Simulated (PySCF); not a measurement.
Compound: C₂H₅BrOSi.
Cartesian coordinates in Å at the PBE0-D3(BJ)/def2-SVP level; atoms count from 1:
```xyz
10
C2H5BrOSi angstrom
O     -0.5452    0.2808   -1.0287
C     -0.5262   -0.6792   -1.7567
C      0.7319   -1.2032   -2.3795
Si     2.2130   -0.1373   -1.8885
Br     3.9984   -1.0616   -2.8686
H     -1.4719   -1.2281   -1.9976
H      0.6189   -1.2436   -3.4776
H      0.8867   -2.2531   -2.0718
H      2.0839    1.2513   -2.4018
H      2.4487   -0.1602   -0.4220
```

The calculation used PySCF 2.14.0, PBE0-D3(BJ)/def2-SVP geometry optimisation, gas phase.

Masses are those of the commonest isotopes; rigid-rotor values at the optimised geometry. The values belong to one conformer with, in the numbering `[O:1]=[CH:2][CH2:3][SiH2:4][Br:5]`, O1–C2–C3–Si4 -1°, C2–C3–Si4–Br5 179°.

(1) Give the principal moments of inertia and the rotational constants in cm⁻¹.

(2) Classify the top.

(3) What does the inertial defect say?

(4) Give the other two planar moments, Paa and Pbb, and the rms extents of the mass along the axes.

(5) Where do the levels up to J = 3 lie, in MHz?

(6) Which lines would a microwave search look for?

Answers

(1) Ia = 46.61, Ib = 564.62, Ic = 602.01 u·Å²; 505379 MHz·u·Å²/I gives 10843, 895.1 and 839.5 MHz, that is A = 0.36167, B = 0.02986, C = 0.02800 cm⁻¹.

(2) A near-prolate asymmetric top: κ = (2 × 895.1 − 10843 − 839.5)/(10843 − 839.5) = -0.99.

(3) Not planar: Δ = Ic − Ia − Ib = -9.21 u·Å². For a rigid frame Δ = −2 Σ m c², so Σ m c² = 4.61 u·Å² lies off the ab plane: 4.59 from hydrogen and 0.01 from heavier atoms. The atom farthest from that plane is 1.25 Å away.

(4) Paa = Σ m a² = (Ib + Ic − Ia)/2 = 560.01 and Pbb = Σ m b² = (Ia + Ic − Ib)/2 = 42.00 u·Å². With the mass M = 151.93 u, the rms extents √(P/M) along a, b and c are 1.92, 0.53, 0.17 Å.

(5) Above 0(0,0):
J = 1: 1(0,1) 1735, 1(1,1) 11682, 1(1,0) 11738
J = 2: 2(0,2) 5203, 2(1,2) 15096, 2(1,1) 15262, 2(2,1) 45105, 2(2,0) 45105
J = 3: 3(0,3) 10406, 3(1,3) 20216, 3(1,2) 20549, 3(2,2) 50309, 3(2,1) 50310, 3(3,1) 100186, 3(3,0) 100186

(6) The dipole components are |μa| = 0.82 D, |μb| = 2.17 D, |μc| = 0.04 D. Intensities carry the squares of the components, which stand as 0.14 : 1.00 : 0.00 (a : b : c). Some of the stronger lines:

```
type  branch         J(Ka,Kc)    MHz  lower level (cm⁻¹)
   a       R  2(1,2) ← 1(1,1)   3414               0.390
   a       R  2(0,2) ← 1(0,1)   3469               0.058
   a       R  2(1,1) ← 1(1,0)   3525               0.392
   b       Q  1(1,0) ← 1(0,1)  10003               0.058
   b       Q  2(1,1) ← 2(0,2)  10059               0.174
   b       R  1(1,1) ← 0(0,0)  11682               0.000
   b       R  2(1,2) ← 1(0,1)  13361               0.058
   b       Q  2(2,1) ← 2(1,2)  30009               0.504
   b       R  2(2,1) ← 1(1,0)  33367               0.392
   b       R  2(2,0) ← 1(1,1)  33423               0.390
```

Stationary, but not proved a minimum. Constants of a rigid frame at the computed geometry: no zero-point averaging, no centrifugal distortion. Quadrupole hyperfine structure (79Br) is left out.

The PBE0-D3(BJ)/def2-SVP geometry optimisation behind this (10 atoms in its input) took 45 s on one thread of Arm Neoverse V1, with a peak memory of 0.49 GiB. The host was shared with other jobs.
